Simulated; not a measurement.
Spin states of K(OH), started from a rough parent molecule geometry. Each multiplicity (1, 3) was relaxed separately, from its own PBE0/def2-TZVP geometry; that of the singlet:

```xyz
3

K     -1.2274    -0.8345    -1.0020
O      0.2867     0.1948     0.2340
H      0.9407     0.6396     0.7679
```

Charge 0. Energies are electronic, without zero-point terms. Runs at multiplicity 5 are not shown (unconverged, doubtful or too high), so this orders the listed states alone. The multiplicity alone is fixed; the spatial state is the one that the search reached.

Which multiplicity is lowest with frozen-core CCSD(T)/def2-TZVP (unrestricted), and by how much?

Singlet < triplet. The singlet lies lowest; the triplet follows 72.1 kcal/mol above it.

| state | ΔE (kcal/mol) | <S²> of the reference | point group | bonding | Hessian |
|---|---|---|---|---|---|
| singlet | 0.0 | 0.00 | C∞v | same bonds | minimum |
| triplet | 72.1 | 2.01 | Cs | same bonds | minimum |

- singlet: distances K1–O2 2.235 Å.
- triplet: distances K1–O2 2.918 Å.

Frozen core orbitals: 6, fewer than the noble-gas cores hold.
